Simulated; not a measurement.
Results of a calculation; reference values are marked as such.
All-electron atom: Ra+ in [Rn] 7s1. Level of theory: scalar-relativistic Kohn-Sham, TASK exchange with Perdew-Wang LDA correlation, spin-polarised, spherical densities, finite nucleus; open shells are filled with parallel spins first (spin-orbit coupling, left out, can overturn this in heavy ions); meta-GGA in the generalised Kohn-Sham scheme; Fermi nuclear charge, rms radius 5.7211 fm (a radial shooting solver on a logarithmic mesh with Libxc functionals).

Radial electron density D(r) = 4 pi r^2 rho(r):

```
   r/bohr * D(r) (the largest magnitude, 170, reaches the edge; | marks zero)
  0.00344 |                       *
 0.004775 |                               *
 0.006629 |                                     *
 0.009203 |                                        *
  0.01277 |                                      *
  0.01773 |                                   *
  0.02462 |                                      *
  0.03417 |                                                 *
  0.04706 |                                                      *
  0.06533 |                                              *
  0.09069 |                                            *
   0.1259 |                                                    *
   0.1748 |                                      *
   0.2426 |                               *
   0.3368 |                                   *
   0.4675 |                   *
    0.649 |           *
    0.901 |       *
    1.251 |   *
    1.736 | *
    2.391 |*
    3.319 *
    4.608 *
    6.396 *
    8.879 *
```

D(r) has 4 maxima, at r = 0.00935, 0.0452, 0.126, 0.313 bohr, and minima at 0.0185, 0.0798, 0.224 bohr, inside which lie 1.85, 10.90, 30.09 electrons.

The calculation behind this took 0.41 s of wall time on one thread (processor not recorded).
